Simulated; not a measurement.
The radium ion Ra59+, configuration [Ar] 3d10 4s1. Calculated with a radial shooting solver on a logarithmic mesh with Libxc functionals: scalar-relativistic Kohn-Sham, PBE, spin-polarised, spherical densities, finite nucleus; open shells are filled with parallel spins first (spin-orbit coupling, left out, can overturn this in heavy ions); Fermi nuclear charge, rms radius 5.7211 fm.

Normalised radial functions P(r) = r R(r), r in bohr:

```
   r/bohr * 3p up, o 3d down (the largest magnitude, 2.73, reaches the edge; | marks zero, & curves that meet)
0.0009127                             &
 0.001151                             &
 0.001463                             &
 0.001845                             &
 0.002346                             o*
 0.002958                             o*
 0.003731                             o*
 0.004743                             o *
 0.005981                             o  *
 0.007604                             o   *
 0.009589                             o     *
  0.01219                             |o      *
  0.01537                             |o        *
  0.01939                             | o          *
  0.02465                             |  o           *
  0.03108                             |    o           *
  0.03951                             |        o      *
  0.04983                             |          * o
  0.06335                             |  *              o
  0.07989                     *       |                      o
   0.1007          *                  |                         o
   0.1281   *                         |                          o
   0.1615  *                          |                       o
   0.2053         *                   |                o
    0.259                 *           |         o
   0.3292                        *    |   o
   0.4151                            *|o
   0.5236                             &
   0.6656                             &
   0.8394                             &
```

3p up: eigenvalue -7212.2 eV, 1 radial node at r = 0.0680 bohr, <r> = 0.157 bohr, 90 % of the charge inside 0.234 bohr. 3d down: eigenvalue -6457.1 eV, 0 radial nodes, <r> = 0.142 bohr, 90 % of the charge inside 0.217 bohr.

The run behind this took 0.15 s (wall time) on one thread (processor not recorded).
